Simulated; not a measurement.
All-electron atom: Pu84+ in [Ne].

All-electron calculation, scalar-relativistic Kohn-Sham, PBEsol, spin-polarised, spherical densities, finite nucleus; Fermi nuclear charge, rms radius 5.8948 fm. Program: a radial shooting solver on a logarithmic mesh with Libxc functionals.

Energy parts (hartree):
part                       energy
total                 -19016.6660
kinetic                23955.1552
electron-nucleus      -43882.5321
Hartree                 1092.9209
exchange-correlation    -182.2101

Orbitals (lengths in bohr, moments of r in powers of bohr; r(90%) holds 90 % of the orbital's charge):
orbital  occ.  eigenvalue (hartree)  r(90%)      <r^2>  <1/r>
1s          2             -4814.077  0.0245  0.0002460  127.5
2s          2             -1153.752  0.0855   0.003570  30.48
2p          6             -1007.247  0.0833   0.003188  25.19

The highest occupied level is 2p at -27409 eV. The density falls to 0.001 e/bohr^3 at r = 0.25 bohr. Summed over all electrons, <r^2> = 0.02676 bohr^2, which gives a Langevin (diamagnetic) susceptibility term of -0.0212 x 10^-6 cm^3/mol.

Time and hardware: the calculation behind this took 0.07 s of wall time on one thread (processor not recorded).
